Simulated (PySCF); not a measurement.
Several orderings of computed values.

All species are isolated and taken at one optimised geometry, non-relativistic unless stated. Electronic properties by PySCF.

Dipoles, sizes and rotational constants follow the conformer. The torsions of the flexible species, by atom-mapped SMILES:
- `[CH3:1][CH:2]([CH3:3])[c:4]1[cH:5][c:6]([F:7])[c:8]([F:9])[pH:10]1`: C1–C2–C4–C5 -24°
- `[CH3:1][O:2][C:3](=[O:4])[C:5]([F:6])=[C:7]([F:8])[F:9]`: C1–O2–C3–O4 0°, O2–C3–C5–F6 0°
- `[CH3:1][C:2]#[C:3]/[CH:4]=[C:5](\[CH:6]=[O:7])[CH2:8][OH:9]`: C4–C5–C6–O7 -178°, C4–C5–C8–O9 131°, H–O9–C8–C5 55°
- `[CH3:1][C:2](=[O:3])[O:4][CH2:5][CH2:6]/[CH:7]=[CH:8]\[Cl:9]`: C1–C2–O4–C5 180°, C2–O4–C5–C6 84°, O4–C5–C6–C7 61°, C5–C6–C7–C8 117°
- `[OH:1][c:2]1[cH:3][cH:4][cH:5][c:6]([Cl:7])[cH:8]1`: H–O1–C2–C3 180°
- `[CH3:1][O:2][C@:3]12[CH:4]=[CH:5][C@H:6]([CH:7]=[CH:8]1)[O:9]2`: C1–O2–C3–C4 -64°
- `[CH3:1][O:2][C@@:3]1([CH3:4])[CH2:5][C@@H:6]1[C:7](=[O:8])[Cl:9]`: C1–O2–C3–C4 58°, C5–C6–C7–O8 -19°
- `[O:1]=[C:2]([OH:3])[C:4]1=[CH:5][CH:6]=[CH:7][CH2:8][CH2:9]1`: O1–C2–C4–C5 177°, H–O3–C2–O1 0°
- `[CH3:1][Si@@H:2]([CH2:3][C:4]#[N:5])[SiH2:6][CH2:7][Cl:8]`: C1–Si2–C3–C4 75°, C1–Si2–Si6–C7 -143°, Si2–Si6–C7–Cl8 -53°

Task: Rank by dipole moment, highest first (PBE0/pcSseg-1 at GFN2-xTB geometries).
A. `CC#C/C=C(\C=O)CO`
B. `CC(C)C1=CC(F)=C(F)P1`
C. `COC(=O)C(F)=C(F)F`
D. `Cc1c(F)c(C)p(C)c1F`
E. `C(COC(=O)C)/C=C\Cl`

Result: A (4.92 D), B (3.27 D), E (2.34 D), C (1.76 D), D (1.43 D).

Task: Give the two extremes of that set in atomic units.

Result: `Cc1c(F)c(C)p(C)c1F`: 0.56 au; `CC#C/C=C(\C=O)CO`: 1.93 au.

Task: Rank by smallest rotational constant, highest first (GFN2-xTB).
A. `CO[C@]12C=C[C@H](C=C1)O2`
B. `Cc1c(F)c(C)p(C)c1F`
C. `CC(C)c1cc(F)c(F)[pH]1`
D. `Oc1cccc(Cl)c1`

Result: A (1.453 GHz), D (0.896 GHz), B (0.688 GHz), C (0.579 GHz).

Task: Rank by HOMO energy, lowest first (PBE0/pcSseg-1 at GFN2-xTB geometries).
A. `Oc1cccc(Cl)c1`
B. `CC(C)c1cc(F)c(F)[pH]1`
C. `C[Si@@H](CC#N)[SiH2]CCl`
D. `CC(=O)OCC/C=C\Cl`
E. `CO[C@@]1(C)C[C@@H]1C(=O)Cl`
F. `Cc1c(F)c(C)p(C)c1F`
G. `COC(=O)C(F)=C(F)F`
H. `C1CCC(C(=O)O)=CC=1`

Result: C (-8.24 eV), G (-7.96 eV), E (-7.74 eV), D (-7.35 eV), A (-6.83 eV), H (-6.69 eV), B (-6.55 eV), F (-6.31 eV).

Task: By how much do the two ends of that ranking differ?

Result: By 1.93 eV, between `Cc1c(F)c(C)p(C)c1F` and `C[Si@@H](CC#N)[SiH2]CCl`.

Task: Rank by HOMO–LUMO gap, lowest first (PBE0/pcSseg-1 at GFN2-xTB geometries).
A. `C(C(F)=C(F)F)(OC)=O`
B. `CC(C)C1=CC(F)=C(F)P1`
C. `Oc1cccc(Cl)c1`
D. `C[Si@@H](CC#N)[SiH2]CCl`
E. `C(/CCOC(=O)C)=C/Cl`
F. `C(=O)/C(CO)=C\C#CC`
G. `C1=C[C@H]2O[C@@]1(C=C2)OC`
H. `CO[C@@]1(C)C[C@@H]1C(=O)Cl`

Result: F (4.88 eV), B (5.30 eV), G (5.74 eV), C (6.26 eV), A (6.59 eV), H (6.71 eV), E (7.30 eV), D (7.61 eV).

Task: Give the two extremes of that set in kcal/mol.

Result: `CC#C/C=C(\C=O)CO`: 113 kcal/mol; `C[Si@@H](CC#N)[SiH2]CCl`: 175 kcal/mol.

Run times: 10 timed runs behind this (PBE0/pcSseg-1 NMR shielding; inputs of 12 to 19 atoms) took 16 s to 2.6 min of wall time each (median 52 s), on one thread of various AMD EPYC, Arm Neoverse and Intel Xeon processors (where recorded). Some hosts were shared with other jobs.
